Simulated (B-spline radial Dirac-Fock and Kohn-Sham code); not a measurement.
The computed values come from a radial finite-basis atomic code: multi-electron Dirac-Fock with separately optimised hole states, Breit and Lamb-shift corrections added in first order. Free neutral atoms.

Q: Order these X-ray lines by photon energy, lowest first.
A. Ni Kβ3
B. Lu Lγ4
C. Bk Lα1
D. Ga Kα1
E. Cf Lβ7
F. W Lβ7

A: A (8260.8 eV), D (9250.9 eV), F (10123.8 eV), B (10850.4 eV), C (15305.0 eV), E (19483.9 eV).
